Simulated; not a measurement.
Results of a calculation; reference values are marked as such.
Isoelectronic series with 25 electrons, each ion in its NIST ground configuration. Code: a radial shooting solver on a logarithmic mesh with Libxc functionals. Model: Dirac Kohn-Sham, PBE, spin-unpolarised, spherical densities, point nucleus; open shells fill j = l - 1/2 first. Total energies (hartree) and orbital eigenvalues (eV) (* marks an orbital that is empty in some or all of the ions):

| ion | configuration | E (hartree) | 4p3/2* | 4p1/2* | 4s1/2* | 3d5/2 | 3d3/2 |
|---|---|---|---|---|---|---|---|
| Md76+ | [Ar] 3d7 | -29584.5443 | -5720.892 | -6308.381 | -6473.594 | -9923.369 | -10234.80 |
| Lr78+ | [Ar] 3d7 | -31059.3791 | -6018.063 | -6673.265 | -6845.636 | -10423.39 | -10764.38 |
| Db80+ | [Ar] 3d7 | -32593.9394 | -6323.378 | -7053.533 | -7233.431 | -10935.76 | -11308.42 |
| Bh82+ | [Ar] 3d7 | -34192.3668 | -6636.902 | -7450.100 | -7637.939 | -11460.48 | -11867.02 |
| Mt84+ | [Ar] 3d7 | -35859.4843 | -6958.696 | -7864.019 | -8060.263 | -11997.54 | -12440.29 |

Run times: 5 timed runs behind this needed 0.09 s of wall time each, on one thread (processor not recorded).
